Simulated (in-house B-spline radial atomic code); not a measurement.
Settings and results of a run for Nb3+. Computed with a radial B-spline atomic code at the basis-set limit: scalar-relativistic (X2C) PW91, spin-polarised, spherical fractional occupations, Fermi nucleus of rms radius 4.324 fm.

Command:
```bash
python run_scf.py task.json out
```
Settings (nuclear radius in fm, mass in u):
```
Z                41
configuration    [Kr] 4d2
hamiltonian      x2c
method           pw91,pw91
spin_polarised   True
nucleus          fermi
rms_radius       4.324
atomic_mass      92.90637
speed_of_light   137.035999084
```

Output (hartree, bohr):
```
 radial grid: 69 intervals, B-splines of order 8, outer radius 28.1081 bohr

 iter        energy (Eh)    residual
    1       -3813.153992    4.10e-01
    2       -3816.025077    2.50e-01
    3       -3817.866274    5.39e-02
    4       -3817.934991    1.30e-02
    5       -3817.938625    6.32e-03
    6       -3817.939525    1.44e-03
    7       -3817.939564    1.15e-04
    8       -3817.939565    1.68e-05
    9       -3817.939565    6.71e-07
   10       -3817.939565    3.02e-08

 total energy                     -3817.93956
 kinetic                            3952.0955
 electron-nucleus                  -9177.1811
 Hartree                            1526.4065
 exchange-correlation               -119.2605

 orbital      occ     eigenvalue          <r>       <r^2>       <1/r>       r_max
 1s up      1.000      -691.4548    0.0356088   0.0017215      43.734     0.02292
 1s down    1.000      -691.4551    0.0356088   0.0017215      43.734     0.02292
 2s up      1.000       -97.7346     0.157665   0.0293674     9.76631      0.1331
 2s down    1.000       -97.7260      0.15766   0.0293654     9.76678      0.1331
 2p up      3.000       -87.4221     0.137527   0.0231313     9.29919      0.1062
 2p down    3.000       -87.4158      0.13752   0.0231289     9.29961      0.1062
 3s up      1.000       -17.2681     0.443108    0.225182     3.29998      0.3957
 3s down    1.000       -17.2634     0.443105     0.22516     3.29963      0.3957
 3p up      3.000       -13.8946     0.445663     0.23143     3.10046      0.3893
 3p down    3.000       -13.8893     0.445636     0.23137     3.10022      0.3894
 3d up      5.000        -8.3703     0.432935    0.226086      2.8556      0.3343
 3d down    5.000        -8.3623     0.432832    0.225896     2.85564      0.3344
 4s up      1.000        -3.2912      1.14872     1.49309     1.18968        1.03
 4s down    1.000        -3.2403      1.14362      1.4804     1.19685       1.027
 4p up      3.000        -2.4018      1.27441     1.85341     1.05089       1.118
 4p down    3.000        -2.3447        1.269     1.83982     1.05758       1.113
 4d up      2.000        -1.1539      1.70815     3.41645    0.766704         1.4

 Slater integrals (Eh)
   F0(4p up,4p up)               0.706202
   F2(4p up,4p up)               0.372529
   F0(4p up,4p down)             0.707759
   F2(4p up,4p down)             0.373090
   F0(4p up,4d up)               0.598318
   F2(4p up,4d up)               0.293520
   G1(4p up,4d up)               0.363601
   G3(4p up,4d up)               0.222203
   F0(4p down,4p down)           0.709333
   F2(4p down,4p down)           0.373674
   F0(4p down,4d up)             0.599177
   F2(4p down,4d up)             0.293181
   F0(4d up,4d up)               0.529240
   F2(4d up,4d up)               0.268977
   F4(4d up,4d up)               0.176550
```


One-electron X2C: radii and densities carry no picture-change correction, so inner-shell <1/r> comes out high (for 1s by about 2 % at Z = 33, 5 % at 54, 10 % at 75, 30 % at 118) and <r> low.

Timing: the run behind this took 0.14 s on one thread (processor not recorded).
